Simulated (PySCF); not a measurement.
Someone meant to run SVWN5/def2-SV(P) run with PySCF on H5OSi2 (SMILES [SiH2]O[SiH3]), doublet, at a GFN2-xTB geometry.

PySCF was given this input:
```python
from pyscf import gto, scf, dft

mol = gto.Mole()
mol.atom = '''
    Si    1.54379394   -0.43422342    0.39501136
    O    -0.03710541   -0.09917460    0.23599515
    Si   -1.43565834    0.41521007   -0.39304454
    H     1.90743865   -1.40401670   -0.62842337
    H     2.27646043    0.82369731    0.36453240
    H    -1.24322432    1.78997057   -0.85374532
    H    -1.76684789   -0.47438927   -1.50486579
    H    -2.39088219    0.32432197    0.70700531
'''
mol.basis = 'def2-sv(p)'
mol.spin = 1
mol.verbose = 4
mol.build()

mf = dft.UKS(mol)
mf.xc = 'lda,vwn'
mf.max_cycle = 3
mf.kernel()
```

It wrote (shortened):

```
number of shells = 32
number of NR pGTOs = 116
number of NR cGTOs = 60
basis = def2-sv(p)
ecp = {}

******** <class 'pyscf.dft.uks.UKS'> ********
method = UKS
initial guess = minao
damping factor = 0
level_shift factor = 0
DIIS = <class 'pyscf.scf.diis.CDIIS'>
diis_start_cycle = 1
diis_space = 8
diis_damp = 0
SCF conv_tol = 1e-09
SCF conv_tol_grad = None
SCF max_cycles = 3
direct_scf = True
direct_scf_tol = 1e-13
number electrons alpha = 21  beta = 20
XC library pyscf.dft.libxc version 7.1.2
    S. Lehtola, C. Steigemann, M. J. T. Oliveira, and M. A. L. Marques,  SoftwareX 7, 1–5 (2018)
XC functionals = lda,vwn
    P. A. M. Dirac,  Math. Proc. Cambridge Philos. Soc. 26, 376 (1930)
    F. Bloch,  Z. Phys. 57, 545 (1929)
    S. H. Vosko, L. Wilk, and M. Nusair,  Can. J. Phys. 58, 1200 (1980)
radial grids:
    Treutler-Ahlrichs [JCP 102, 346 (1995); DOI:10.1063/1.469408] (M4) radial grids

becke partition: Becke, JCP 88, 2547 (1988); DOI:10.1063/1.454033
pruning grids: <function nwchem_prune>
grids dens level: 3
symmetrized grids: False
atomic radii adjust function: <function treutler_atomic_radii_adjust>
small_rho_cutoff = 0
Set gradient conv threshold to 3.16228e-05
tot grids = 101488
init E= -654.168299074143

cycle= 1 E= -653.931121606506  delta_E= 0.237  |g|= 0.582  |ddm|= 1.92
cycle= 2 E= -652.839081879286  delta_E= 1.09  |g|= 1.64  |ddm|= 2.17
cycle= 3 E= -654.056533765916  delta_E= -1.22  |g|= 0.079  |ddm|=  1.9
SCF not converged.
SCF energy = -654.056533765916 after 3 cycles  <S^2> = 0.75054778  2S+1 = 2.0005477
```

Diagnose this run.

max_cycle is too small for the SCF. The run doesn't converge: `SCF not converged.`. Mend: leave the default of 50.
```diff
 mf.xc = 'lda,vwn'
-mf.max_cycle = 3
 mf.kernel()
```
The mended run converges to -654.06134 Eh.
